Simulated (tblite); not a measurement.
C4H9FSi.
SMILES with atom numbers: `[CH3:1][C@@:2]1([SiH3:3])[CH2:4][C@H:5]1[F:6]` (hydrogens: H7, H8, H9 on C1; H10, H11, H12 on Si3; H13, H14 on C4; H15 on C5)

Computed with GFN2-xTB (tblite), gas phase: L-BFGS steps from a force-field or distance-geometry start until the largest atomic force falls under 0.01 eV/Å.

Step 67: E = -533.0633 eV
```
atom  x, y, z in Å  |  force x, y, z in eV/Å
C1     -1.3080    0.8919    0.2021   -0.034   0.066  -0.043
C2     -0.0570    0.0570    0.0281   -0.065  -0.009  -0.001
Si3     1.4126    0.8933   -0.8198   -0.072   0.000   0.006
C4      0.2115   -0.9673    1.1054    0.012  -0.014   0.029
C5     -0.2697   -1.4067   -0.2330    0.008   0.036  -0.036
F6     -1.5490   -1.8755   -0.3447    0.030  -0.020   0.031
H7     -1.1125    1.7410    0.8587   -0.010  -0.066  -0.036
H8     -1.6448    1.2766   -0.7621    0.028  -0.020   0.069
H9     -2.1173    0.2969    0.6287    0.073   0.076  -0.025
H10     1.8164    2.0542   -0.0250   -0.002  -0.017   0.001
H11     2.5104   -0.0727   -0.9062   -0.006   0.015   0.002
H12     0.9845    1.3050   -2.1563    0.023   0.014  -0.022
H13     1.2299   -1.1962    1.3768    0.027  -0.031   0.028
H14    -0.4879   -1.0267    1.9251   -0.021  -0.008   0.024
H15     0.3766   -1.9630   -0.8995    0.011  -0.021  -0.028
```

Step 68: E = -533.0644 eV
```
atom  x, y, z in Å  |  force x, y, z in eV/Å
C1     -1.3086    0.8941    0.2012    0.009   0.013  -0.054
C2     -0.0600    0.0552    0.0273   -0.042   0.001   0.002
Si3     1.4101    0.8927   -0.8200   -0.063   0.021   0.029
C4      0.2120   -0.9693    1.1049    0.010  -0.009   0.010
C5     -0.2708   -1.4087   -0.2332    0.010   0.041  -0.031
F6     -1.5484   -1.8825   -0.3417    0.024  -0.011   0.026
H7     -1.1127    1.7426    0.8521    0.039   0.028   0.043
H8     -1.6475    1.2781   -0.7600    0.014  -0.015  -0.012
H9     -2.1165    0.3064    0.6327   -0.002  -0.002   0.002
H10     1.8150    2.0538   -0.0242   -0.017  -0.027  -0.008
H11     2.5121   -0.0676   -0.9006    0.001  -0.006  -0.003
H12     0.9889    1.3039   -2.1583    0.014   0.013  -0.024
H13     1.2312   -1.1992    1.3740    0.018  -0.017   0.027
H14    -0.4857   -1.0304    1.9263   -0.020  -0.006   0.014
H15     0.3764   -1.9612   -0.9023    0.005  -0.026  -0.020
```

Q: Estimate the geometry and energy of step 69. (The exact step hangs on the optimiser's Hessian estimate; all steps are aligned on step 68, rigid shifts and turns removed.)

A: E = -533.0648 eV, largest force 0.055 eV/Å
```
atom  x, y, z in Å  |  force x, y, z in eV/Å
C1     -1.3094    0.8951    0.1992    0.003  -0.007   0.005
C2     -0.0620    0.0546    0.0264   -0.017   0.002   0.003
Si3     1.4082    0.8925   -0.8199   -0.043   0.028   0.019
C4      0.2137   -0.9691    1.1047   -0.002  -0.004   0.004
C5     -0.2710   -1.4091   -0.2332    0.014   0.015  -0.015
F6     -1.5480   -1.8862   -0.3368    0.022  -0.004   0.019
H7     -1.1133    1.7420    0.8532    0.037   0.017   0.024
H8     -1.6455    1.2801   -0.7613    0.004   0.001  -0.036
H9     -2.1198    0.3084    0.6293    0.014   0.003  -0.008
H10     1.8155    2.0513   -0.0210   -0.024  -0.032  -0.014
H11     2.5115   -0.0674   -0.9005   -0.009  -0.001  -0.005
H12     0.9901    1.3075   -2.1588    0.016   0.008  -0.008
H13     1.2336   -1.1995    1.3726    0.000  -0.003   0.021
H14    -0.4832   -1.0294    1.9275   -0.009  -0.011   0.000
H15     0.3752   -1.9630   -0.9030   -0.004  -0.010  -0.009
```

The energy changes by -0.0005 eV. The first-order estimate −F·Δx gives -0.0006 eV and the mean of the old and new forces, exact on a quadratic surface, -0.0004 eV. The step makes an angle of 71° with the force vector and moves no atom by more than 0.006 Å.

The cost below is that of the whole relaxation. Hardware: one thread of an Arm Neoverse N1, shared host with 64 logical CPUs at a one-minute load of 56. Cost: 0.66 s of wall time.
